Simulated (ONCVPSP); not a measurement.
# Ga ONCV: all-electron and pseudo phase curves

ONCVPSP 4.0.1 input, shortened (lines: element, Z, core and valence counts, functional; n l f; lmax; l rc ep ncon nbas qcut; lloc lpopt rc5 dvloc0; l nproj debl; icmod fcfact rcfact), PBE, scalar-relativistic:

```
  Ga 31.00    6    2        4      upf
    1    0    2.00
    2    0    2.00
    2    1    6.00
    3    0    2.00
    3    1    6.00
    3    2   10.00
    4    0    2.00
    4    1    1.00
    2
    0    1.60    0.00    3    7    4.00
    1    2.50    0.00    5    9    3.40
    2    2.30    0.08    4    8    3.70
    4    4    1.20    0.00
    0    2    2.00
    1    2    2.30
    2    2    1.90
    3    4.75    1.50
```

The phase is arctan(r·R′/R) of the radial function R(r), unwrapped; energies in Ha, scanned from -2 to 5 Ha. A pole is an energy at which the radial function vanishes at the test radius. The pseudo phase is shifted by a multiple of π to meet the all-electron one at the reference energy, and phase errors are pseudo minus all-electron; the curves can meet again beyond the range given. Levels narrower than the energy grid can be missing from the lists of poles.

| channel | radius (bohr) | reference energy (Ha) | poles, all-electron | poles, pseudo | unbroken range about the reference energy with phases within 0.05 rad | phase error 1 Ha above the reference energy (rad) |
| --- | --- | --- | --- | --- | --- | --- |
| s | 1.63 | -0.33 | 3.37 | 3.14, 3.85 | below 3.3 | -0.000 |
| p | 2.53 | -0.09 | 0.85, 4.84 | 0.85, 4.47 | below 4.7 | -0.001 |
| d | 2.33 | 0.08 | -0.67, 2.30 | 2.27 | -0.4 to 0.5 | -0.031 |

Note: ghosts flagged at negative energy: d at -1108.4 eV; GHOST(+) flagged for s at 92.8 eV, d at 330.8 eV. A true bound ghost makes a file unfit for plane-wave use.

Phases in the s channel:

```
E (Ha)  all-electron  pseudo
 -1.98         0.982   0.976
 -1.80         0.923   0.918
 -1.62         0.851   0.847
 -1.44         0.761   0.757
 -1.26         0.647   0.644
 -1.08         0.502   0.499
 -0.90         0.320   0.318
 -0.72         0.101   0.101
 -0.54        -0.141  -0.141
 -0.36        -0.381  -0.381
 -0.18        -0.595  -0.595
  0.00        -0.773  -0.773
  0.18        -0.914  -0.914
  0.36        -1.025  -1.026
  0.54        -1.113  -1.114
  0.72        -1.184  -1.185
  0.90        -1.242  -1.242
  1.08        -1.290  -1.290
  1.26        -1.330  -1.330
  1.44        -1.365  -1.365
  1.62        -1.395  -1.395
  1.80        -1.421  -1.421
  1.98        -1.444  -1.444
  2.16        -1.465  -1.466
  2.34        -1.484  -1.485
  2.52        -1.502  -1.503
  2.70        -1.518  -1.521
  2.88        -1.533  -1.539
  3.06        -1.547  -1.559
  3.24        -1.561  -1.591
  3.42        -1.574  -1.932
  3.60        -1.587  -4.667
  3.78        -1.599  -4.705
  3.96        -1.612  -4.724
  4.14        -1.624  -4.739
  4.32        -1.637  -4.752
  4.50        -1.650  -4.765
  4.68        -1.663  -4.777
  4.86        -1.677  -4.789
```

The ONCVPSP run behind this took 2.8 s of wall time on one thread (processor not recorded).
